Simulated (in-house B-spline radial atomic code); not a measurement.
Ionisation energies with and without relativity, with size and susceptibility from the Dirac run. Dirac energy differences include first-order Breit, QED and recoil terms. NIST's values go from ground level to ground level; the uncertainty of those that are theory runs from under 0.1 % in few-electron ions to several per cent in heavy many-electron ones. Computed with a radial B-spline atomic code at the basis-set limit: non-relativistic Hartree-Fock and Dirac-Hartree-Fock, averages of the configuration (point nuclei without relativity, finite nuclei with it).

| ion | configuration | configuration after | ionisation non-relativistic (eV) | ionisation Dirac Breit and QED (eV) | tabulated value (eV) | tabulated kind | radius at density 0.001 (bohr) | diamagnetic susceptibility (10⁻⁶ cm³/mol) |
| --- | --- | --- | --- | --- | --- | --- | --- | --- |
| Ti | [Ar] 3d2 4s2 | [Ar] 3d2 4s1 | 5.795 | 5.836 | 6.82812 | measured | 4.924 | -39.413 |
| Zr | [Kr] 4d2 5s2 | [Kr] 4d2 5s1 | 5.440 | 5.600 | 6.634126 | measured | 5.153 | -54.626 |
| Hf | [Xe] 4f14 5d2 6s2 | [Xe] 4f14 5d1 6s2 | 6.855 | 5.444 | 6.82507 | measured | 5.066 | -59.344 |
| Rf | [Rn] 5f14 6d2 7s2 | [Rn] 5f14 6d1 7s2 | 7.470 | 4.537 | 6.02 | tabulated theory | 5.05 | -70.987 |

Timing: 16 timed runs behind this took 0.09 to 3.6 s of wall time each (median 0.65 s), on one thread (processor not recorded).
